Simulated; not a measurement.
A set of 12 reactions (ligand exchange), with CCSD(T)/CBS values in kJ/mol:

| reaction | ΔE |
| --- | --- |
| `C=N[SiH2]F` + H₂S → `C=N[SiH2]S` + H–F | 82.8 |
| `C=C[SiH2][SiH2]S` + `BN` → `BN[SiH2]C=C` + `[SiH3]S` | -40.3 |
| `[CH3][Sn]([F])([F])[Cl]` + HI → `[F][Sn]([F])([Cl])[I]` + CH₄ | -100.0 |
| `C[SiH](F)[ZnH]` + `N[SiH3]` → `C[SiH](F)N[SiH3]` + `[ZnH2]` | -78.4 |
| `FB(F)[SiH3]` + CH₃OH → `COB(F)F` + SiH₄ | -155.1 |
| `BSC=C` + `[SiH3][SiH2]N[SiH2]Cl` → `BN([SiH2][SiH3])[SiH2]Cl` + `C=CS` | -14.0 |
| `[NH2][InH][Cl]` + `CC(C)N` → `CC(C)[NH][InH][Cl]` + NH₃ | -8.2 |
| `FB1[SiH2][SiH2]1` + H₂S → `SB1[SiH2][SiH2]1` + H–F | 5.9 |
| `[AlH2][SiH2][SiH3]` + `N[SiH3]` → `[SiH3]N[SiH3]` + `[AlH2][SiH3]` | -42.9 |
| `C[SiH2][O][GeH3]` + `NC1=C[SiH2]1` → `[GeH3][NH]C1=C[SiH2]1` + `C[SiH2]O` | 25.4 |
| `[OH][GeH2][NH][SiH](O)Cl` + HI → `[OH][GeH2][I]` + `N[SiH](O)Cl` | -52.9 |
| `CBBF` + H₂S → `CBS` + `BF` | -123.9 |

Computed with an electronic-structure code on PBE0-D4/def2-TZVP structures; ΔE is electronic, products minus reactants. CCSD(T)/CBS adds triple-zeta CCSD(T) − MP2 to the extrapolated MP2 energy (def2 sets, frozen cores). This one scheme is used for every species. DFT in def2-TZVPP. B3LYP here is the variant with VWN-RPA as its local correlation; programs differ in this. def2 core potentials past Kr. For Ge, I, In, Sn outer-core shells are correlated without core-valence functions, which leaves a few kJ/mol of doubt a bond. Scalar relativity is left out up to krypton. One conformer a species, not always the lowest.

Question: Give the mean, mean absolute and largest difference (level minus CCSD(T)/CBS, kJ/mol) for: PBE-D4, r2SCAN-D4, B3LYP-D4, ωB97M-V, B2PLYP, r2SCAN, MP2/def2-TZVPP, SCS-MP2/def2-TZVPP, CCSD/def2-TZVPP, CCSD(T)/def2-TZVPP, HF/def2-QZVPP, HF/CBS(def2), MP2/CBS(def2), CCSD/CBS(def2). (An estimate is asked.)

Answer: the program gave:
```
             level  mean  mean absolute  largest
            PBE-D4   6.0            8.8     24.5
         r2SCAN-D4   2.7            4.6      9.3
          B3LYP-D4   2.3            3.8     11.4
           ωB97M-V   1.7            4.0     12.0
            B2PLYP   1.9            4.9     11.9
            r2SCAN   3.1            5.3      8.6
    MP2/def2-TZVPP  -3.7            4.9    -10.5
SCS-MP2/def2-TZVPP  -1.7            5.9    -10.7
   CCSD/def2-TZVPP   2.0            5.7     13.0
CCSD(T)/def2-TZVPP   1.5            3.8     12.6
     HF/def2-QZVPP   0.2           17.1     32.9
      HF/CBS(def2)   0.2           17.2     33.0
     MP2/CBS(def2)  -5.2            5.4    -12.8
    CCSD/CBS(def2)   0.5            2.5      5.0
```

The largest T1 diagnostic in the set is 0.018, for `SB1[SiH2][SiH2]1` (customary mark 0.02).

CCSD(T)/CBS is a level of theory with its own doubt, and the functionals carry their triple-zeta basis error, so these figures describe this set and don't rank the functionals.

Wall times of runs on species here (2 to 15 atoms): PBE-D4/def2-TZVPP single point (43 runs), 0.2 to 8.5 s each on 2 to 4 threads, plus one NVIDIA H100 GPU for 3 of the runs; B3LYP-D4/def2-TZVPP single point (43 runs), 0.25 to 14 s each on 2 to 4 threads, plus one NVIDIA H100 GPU for 3 of the runs; B97M-V/def2-TZVPP single point (37 runs), 0.45 to 19 s each on 2 to 4 threads; CCSD(T)/def2-QZVPP single point (14 runs), 0.75 s to 5.6 min each on 2 to 4 threads, plus one NVIDIA H100 GPU for 3 of the runs; PBE0-D4/def2-TZVP relaxation (43 runs), 0.6 to 84 s each on 2 to 4 threads, plus one NVIDIA H100 GPU for 5 of the runs; PBE0-D4/def2-TZVP vibrational analysis (36 runs), 1.2 s to 6.3 min each on 2 to 4 threads, plus one NVIDIA H100 GPU for one of the runs. They ran on various AMD EPYC, Arm Neoverse and Intel Xeon processors (where recorded). Some hosts and some GPUs were shared, and the program was a development build.
